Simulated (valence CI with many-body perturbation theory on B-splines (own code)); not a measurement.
# E1 line list for Mt XCIV

Computed by relativistic CI+MBPT: six valence electrons over a frozen Dirac-Fock core [Ne], radial functions for each j: 9 s, 9 p, 8 d, 6 f, 3 g, 1 h, with the one-electron correlation potential Σ1, the two-electron term Σ2, the three-electron term Σ3, Breit, model QED; selected CI, second order for the rest, scaled by the run's own slope (own B-spline code, finite nucleus).

The last digits are not significant, and no measured levels were compared; by estimate large intervals hold to a few tenths of a per cent, small ones and those within an open d or f shell to about a per cent. Among the levels kept, up to 1500 cm⁻¹ of a level comes from second order outside the variational space, and about a tenth of that is noise between levels of different J, which matters for small intervals.

Lines 101 to 150 of 177 in falling wavelength, among levels below 3389.0 eV, chosen from the strongest by gf and those to the six lowest levels. Wavelengths and rates use the calculated energies. Electric multipoles are in the length gauge with retardation, E1 and E2 with the static RPA response of the core. Weak lines are less certain than strong ones. Lines between different terms over intervals too small for the method are left out, as are lines whose strength nearly cancels. The highest levels of a list are the least certain.

Levels are named by their leading jj configuration (3d3/2^4 stands for four electrons in 3d with j = 3/2), which in mixed levels can hold well under half, so a name can repeat and another be missing. Letters in brackets count levels of one name in rising energy.

| λ vac (Å) | Upper | Lower | A (s⁻¹) | S (a.u.) with core polarisation | S without |
| --- | --- | --- | --- | --- | --- |
| 13.82 | (3s^2 3p1/2^2 3d5/2^2) J=2 | (3s^2 3p1/2^2 3p3/2 3d5/2) J=3 | 7.49e+11 | 4.88e-03 | 4.92e-03 |
| 13.78 | (3s^2 3p1/2^2 3d3/2 3d5/2) J=3 | (3s^2 3p1/2^2 3p3/2 3d3/2) J=2 | 2.25e+12 | 2.03e-02 | 2.04e-02 |
| 13.74 | (3s^2 3p1/2^2 3d3/2 3d5/2) J=2 | (3s^2 3p1/2^2 3p3/2 3d3/2) J=1 | 1.77e+12 | 1.13e-02 | 1.14e-02 |
| 13.73 | (3s^2 3p1/2^2 3p3/2 3d5/2) J=1 | (3s^2 3p1/2^2 3p3/2^2) J=0 | 2.80e+12 | 1.08e-02 | 1.08e-02 |
| 13.72 | (3s^2 3p1/2^2 3d3/2 3d5/2) J=2 | (3s^2 3p1/2^2 3p3/2 3d3/2) J=3 | 8.44e+10 | 5.38e-04 | 5.43e-04 |
| 13.65 | (3s^2 3p1/2^2 3d3/2 3d5/2) J=4 | (3s^2 3p1/2^2 3p3/2 3d3/2) J=3 | 2.94e+12 | 3.32e-02 | 3.35e-02 |
| 13.59 | (3s^2 3p1/2^2 3d3/2 3d5/2) J=1 | (3s^2 3p1/2^2 3p3/2 3d3/2) J=0 | 1.49e+12 | 5.55e-03 | 5.59e-03 |
| 13.58 | (3s^2 3p1/2^2 3d3/2 3d5/2) J=1 | (3s^2 3p1/2^2 3p3/2 3d3/2) J=1 | 1.37e+12 | 5.08e-03 | 5.12e-03 |
| 13.54 | (3s^2 3p1/2^2 3p3/2 3d5/2) J=3 | (3s^2 3p1/2^2 3p3/2^2) J=2 | 4.85e+12 | 4.16e-02 | 4.19e-02 |
| 13.51 | (3s^2 3p1/2^2 3d3/2 3d5/2) J=2 | (3s^2 3p1/2^2 3p3/2 3d3/2) J=2 | 1.08e+12 | 6.54e-03 | 6.59e-03 |
| 13.49 | (3s^2 3p1/2^2 3d5/2^2) J=0 | (3s^2 3p1/2^2 3p3/2 3d5/2) J=1 | 6.49e+12 | 7.86e-03 | 7.92e-03 |
| 13.43 | (3s^2 3p1/2^2 3d5/2^2) J=4 | (3s^2 3p1/2^2 3p3/2 3d5/2) J=4 | 1.50e+12 | 1.61e-02 | 1.62e-02 |
| 13.41 | (3s^2 3p1/2^2 3d5/2^2) J=2 | (3s^2 3p1/2^2 3p3/2 3d5/2) J=2 | 3.76e+12 | 2.24e-02 | 2.25e-02 |
| 13.35 | (3s^2 3p1/2^2 3d3/2 3d5/2) J=1 | (3s^2 3p1/2^2 3p3/2 3d3/2) J=2 | 1.77e+11 | 6.24e-04 | 6.29e-04 |
| 13.25 | (3s^2 3p1/2^2 3p3/2 3d5/2) J=1 | (3s^2 3p1/2^2 3p3/2^2) J=2 | 3.33e+11 | 1.15e-03 | 1.16e-03 |
| 8.920 | (3s^2 3p1/2^2 3d5/2^2) J=4 | (3s^2 3p1/2^2 3p3/2 3d3/2) J=3 | 5.88e+09 | 1.86e-05 | 1.87e-05 |
| 8.818 | (3s^2 3p1/2^2 3d5/2^2) J=2 | (3s^2 3p1/2^2 3p3/2 3d3/2) J=1 | 6.77e+09 | 1.15e-05 | 1.15e-05 |
| 8.811 | (3s^2 3p1/2^2 3d5/2^2) J=2 | (3s^2 3p1/2^2 3p3/2 3d3/2) J=3 | 1.51e+09 | 2.55e-06 | 2.56e-06 |
| 8.723 | (3s^2 3p1/2^2 3d5/2^2) J=2 | (3s^2 3p1/2^2 3p3/2 3d3/2) J=2 | 2.46e+09 | 4.02e-06 | 4.06e-06 |
| 8.560 | (3s^2 3p1/2^2 3d5/2^2) J=0 | (3s^2 3p1/2^2 3p3/2 3d3/2) J=1 | 4.14e+08 | 1.28e-07 | 1.30e-07 |
| 5.841 | (3s^2 3p1/2 3p3/2^3) J=1 | (3s^2 3p1/2^2 3p3/2 3d3/2) J=0 | 7.51e+09 | 2.21e-06 | 2.24e-06 |
| 5.839 | (3s^2 3p1/2 3p3/2^3) J=1 | (3s^2 3p1/2^2 3p3/2 3d3/2) J=1 | 1.45e+10 | 4.29e-06 | 4.33e-06 |
| 5.804 | (3s^2 3p1/2 3p3/2^3) J=2 | (3s^2 3p1/2^2 3p3/2 3d3/2) J=1 | 4.93e+10 | 2.38e-05 | 2.41e-05 |
| 5.801 | (3s^2 3p1/2 3p3/2^3) J=2 | (3s^2 3p1/2^2 3p3/2 3d3/2) J=3 | 1.03e+08 | 4.96e-08 | 4.99e-08 |
| 5.797 | (3s^2 3p1/2 3p3/2^3) J=1 | (3s^2 3p1/2^2 3p3/2 3d3/2) J=2 | 4.24e+07 | 1.22e-08 | 1.21e-08 |
| 5.762 | (3s^2 3p1/2 3p3/2^3) J=2 | (3s^2 3p1/2^2 3p3/2 3d3/2) J=2 | 4.27e+10 | 2.01e-05 | 2.03e-05 |
| 5.280 | (3s 3p1/2^2 3p3/2^2 3d3/2) J=4 | (3s^2 3p1/2^2 3p3/2 3d5/2) J=3 | 2.67e+11 | 1.74e-04 | 1.76e-04 |
| 5.231 | (3s 3p1/2^2 3p3/2^2 3d3/2) J=3 | (3s^2 3p1/2^2 3p3/2 3d5/2) J=2 | 1.06e+11 | 5.26e-05 | 5.31e-05 |
| 5.206 | (3s 3p1/2^2 3p3/2^2 3d3/2) J=2 [b] | (3s^2 3p1/2^2 3p3/2 3d5/2) J=1 | 1.52e+11 | 5.30e-05 | 5.36e-05 |
| 4.373 | (3s 3p1/2^2 3p3/2^2 3d3/2) J=2 [a] | (3s^2 3p1/2^2 3p3/2 3d3/2) J=1 | 8.09e+12 | 1.67e-03 | 1.68e-03 |
| 4.371 | (3s 3p1/2^2 3p3/2^2 3d3/2) J=2 [a] | (3s^2 3p1/2^2 3p3/2 3d3/2) J=3 | 5.04e+10 | 1.04e-05 | 1.05e-05 |
| 4.365 | (3s 3p1/2^2 3p3/2^2 3d3/2) J=1 [a] | (3s^2 3p1/2^2 3p3/2 3d3/2) J=0 | 9.41e+12 | 1.16e-03 | 1.17e-03 |
| 4.364 | (3s 3p1/2^2 3p3/2^2 3d3/2) J=1 [a] | (3s^2 3p1/2^2 3p3/2 3d3/2) J=1 | 6.59e+12 | 8.10e-04 | 8.18e-04 |
| 4.349 | (3s 3p1/2^2 3p3/2^2 3d3/2) J=2 [a] | (3s^2 3p1/2^2 3p3/2 3d3/2) J=2 | 3.70e+12 | 7.52e-04 | 7.59e-04 |
| 4.346 | (3s 3p1/2^2 3p3/2^2 3d3/2) J=3 | (3s^2 3p1/2^2 3p3/2 3d3/2) J=3 | 9.15e+11 | 2.60e-04 | 2.62e-04 |
| 4.340 | (3s 3p1/2^2 3p3/2^2 3d3/2) J=1 [a] | (3s^2 3p1/2^2 3p3/2 3d3/2) J=2 | 3.14e+11 | 3.81e-05 | 3.83e-05 |
| 4.339 | (3s^2 3p1/2 3p3/2^2 3d3/2) J=1 [a] | (3s^2 3p1/2^2 3p3/2^2) J=0 | 3.35e+12 | 4.06e-04 | 4.09e-04 |
| 4.338 | (3s 3p1/2^2 3p3/2^2 3d3/2) J=4 | (3s^2 3p1/2^2 3p3/2 3d3/2) J=3 | 1.79e+13 | 6.50e-03 | 6.56e-03 |
| 4.324 | (3s 3p1/2^2 3p3/2^2 3d3/2) J=3 | (3s^2 3p1/2^2 3p3/2 3d3/2) J=2 | 1.78e+13 | 4.96e-03 | 5.01e-03 |
| 4.313 | (3s 3p1/2^2 3p3/2^3) J=2 | (3s^2 3p1/2^2 3p3/2^2) J=2 | 2.83e+13 | 5.60e-03 | 5.65e-03 |
| 4.310 | (3s 3p1/2^2 3p3/2^2 3d3/2) J=1 [b] | (3s^2 3p1/2^2 3p3/2 3d3/2) J=0 | 5.69e+11 | 6.74e-05 | 6.84e-05 |
| 4.309 | (3s 3p1/2^2 3p3/2^2 3d3/2) J=1 [b] | (3s^2 3p1/2^2 3p3/2 3d3/2) J=1 | 1.07e+12 | 1.27e-04 | 1.28e-04 |
| 4.303 | (3s^2 3p1/2 3p3/2 3d3/2^2) J=2 | (3s^2 3p1/2^2 3p3/2 3d3/2) J=1 | 2.23e+12 | 4.39e-04 | 4.43e-04 |
| 4.302 | (3s^2 3p1/2 3p3/2 3d3/2^2) J=2 | (3s^2 3p1/2^2 3p3/2 3d3/2) J=3 | 5.79e+11 | 1.14e-04 | 1.15e-04 |
| 4.298 | (3s^2 3p1/2 3p3/2^2 3d3/2) J=1 [b] | (3s^2 3p1/2^2 3p3/2^2) J=0 | 9.31e+12 | 1.09e-03 | 1.11e-03 |
| 4.289 | (3s^2 3p1/2 3p3/2^2 3d3/2) J=1 [a] | (3s^2 3p1/2^2 3p3/2^2) J=2 | 6.58e+12 | 7.69e-04 | 7.76e-04 |
| 4.286 | (3s 3p1/2^2 3p3/2^2 3d3/2) J=1 [b] | (3s^2 3p1/2^2 3p3/2 3d3/2) J=2 | 2.20e+13 | 2.57e-03 | 2.59e-03 |
| 4.284 | (3s^2 3p1/2 3p3/2 3d3/2^2) J=1 | (3s^2 3p1/2^2 3p3/2 3d3/2) J=0 | 2.59e+12 | 3.02e-04 | 3.05e-04 |
| 4.283 | (3s^2 3p1/2 3p3/2 3d3/2^2) J=1 | (3s^2 3p1/2^2 3p3/2 3d3/2) J=1 | 5.98e+11 | 6.96e-05 | 7.00e-05 |
| 4.280 | (3s^2 3p1/2 3p3/2 3d3/2^2) J=2 | (3s^2 3p1/2^2 3p3/2 3d3/2) J=2 | 5.02e+12 | 9.72e-04 | 9.80e-04 |

Time and hardware: the run behind this took 6.8 min on one thread of Intel Xeon at 2.3 GHz. The host was shared with other jobs, which can slow a run.
